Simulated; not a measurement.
Calculated with an electronic-structure code (gas phase, PBE0-D4/def2-TZVP geometries, no zero-point term in ΔE). CBS: MP2 limit from def2 TZ/QZ plus the TZ coupled-cluster correction, frozen cores. DFT in def2-TZVPP. For Mg outer-core shells are correlated without core-valence functions, which leaves a few kJ/mol of doubt a bond. One conformer a species, not always the lowest.

Reaction (formal exchange of groups at a C–Mg bond): `C[O][Mg][CH3]` + `CO[SiH2]P` → `CCO[SiH2]P` + `C[O][MgH]`

Problem. Is it downhill or uphill in electronic energy at CCSD(T)/CBS, and by how much? (Estimate.)

Solution. The calculation gave: Uphill: ΔE = +21.9 kJ/mol.

Problem. What do these levels give: ωB97M-V, B2PLYP, r2SCAN, PBE0, MP2/def2-TZVPP, SCS-MP2/def2-TZVPP? (Best estimate.)

Solution. Computed: ωB97M-V 14.3, B2PLYP 19.0, r2SCAN 17.2, PBE0 16.3, MP2/def2-TZVPP 20.3, SCS-MP2/def2-TZVPP 17.0 kJ/mol.

Largest T1 diagnostic among the species: 0.012.

In def2-TZVPP, CCSD(T) changes the Hartree–Fock value by +11.9 kJ/mol (the triples alone add +1.1 kJ/mol) and MP2 changes it by +16.1 kJ/mol. The D4 term adds −3.5 kJ/mol with B3LYP and −2.0 kJ/mol with PBE0; it sums over pairs of atoms, weighted by their polarisabilities, and B3LYP, whose exchange is more repulsive, gets the larger term.

B3LYP here is the variant with VWN-RPA as its local correlation; programs differ in this.

Wall times of runs on species here (7 to 14 atoms): PBE0-D4/def2-TZVPP single point (4 runs), 1.6 to 3.2 s each; CCSD(T)/def2-TZVPP single point (4 runs), 24 s to 6.5 min each. They ran on 2 to 4 threads of Intel Xeon Platinum 8259CL or Intel Xeon Platinum 8488C (where recorded). Some hosts were shared, so the times are rough. The program was a development build.
